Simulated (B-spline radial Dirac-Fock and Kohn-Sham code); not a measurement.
**Cf⁴⁺: photoemission with 709 eV photons**

System: the Cf⁴⁺ ion, 1s2 2s2 2p6 3s2 3p6 3d10 4s2 4p6 4d10 4f14 5s2 5p6 5d10 5f8 6s2 6p6.

Input of the calculation (task.json; shells as n, l, electrons):

```json
{"items": [{
  "Z": 98,
  "q": 4,
  "cfg": [[1, 0, 2], [2, 0, 2], [2, 1, 6], [3, 0, 2], [3, 1, 6], [3, 2, 10], [4, 0, 2], [4, 1, 6], [4, 2, 10], [4, 3, 14], [5, 0, 2], [5, 1, 6], [5, 2, 10], [5, 3, 8], [6, 0, 2], [6, 1, 6]],
  "A": 251,
  "rrms": 5.8435,
  "do": ["binding", "quiet", "photo"],
  "hv": [26.1, 29.7, 37.0, 48.7, 61.5, 111.0, 150.0, 647.0, 709.0, 711.0, 1620.0, 1660.0, 2140.0, 3320.0, 3950.0, 4000.0, 5670.0, 6830.0, 7330.0, 15500.0, 20000.0, 26200.0, 28300.0, 62500.0]
}]}
```

Command: `python xray_run.py task.json out`

Level of theory: independent-particle photoionisation in a Dirac-Hartree-Slater potential with a Latter tail, all multipoles, thresholds from Dirac-Fock ΔSCF; a radial finite-basis atomic code. The asymmetry parameter β is from the dipole term alone. Kinetic energies are from the vacuum level. Open shells are spread statistically over j, without multiplet splitting.

The last column is dσ/dΩ = σ/(4π) · [1 − (β/2) P₂(cos θ)] at θ = 90° from the beam of unpolarised light.

```csv
subshell,electrons,binding (eV),kinetic (eV),σ (kb),β,dσ/dΩ (kb/sr)
4f5/2,6,594.3,114.7,1560,0.53,141
4f7/2,8,578.4,130.6,?,?,?
5s,2,477.3,231.7,27.7,0.83,2.67
5p1/2,2,397.8,311.2,19.4,-0.02,1.54
5p3/2,4,314.3,394.7,104,0.40,9.10
5d3/2,4,195.1,513.9,86.1,0.03,6.90
5d5/2,6,182.5,526.5,143,0.56,13.0
5f5/2,3.43,55.39,653.6,93.9,0.66,8.70
5f7/2,4.57,53.57,655.4,123,0.71,11.5
6s,2,109.8,599.2,7.76,1.17,0.799
6p1/2,2,82.91,626.1,4.70,0.39,0.410
6p3/2,4,67.32,641.7,20.2,0.72,1.90
```

**Question.** What are σ and β for 4f7/2?

**Answer.** σ = 2160 kb, the largest of all subshells and 50 % of the total, and β = 0.44, which gives dσ/dΩ = 191 kb/sr.

Run: 11 s of CPU time on 1 thread of Neoverse-N1 (shared host), peak memory 0.53 GiB.
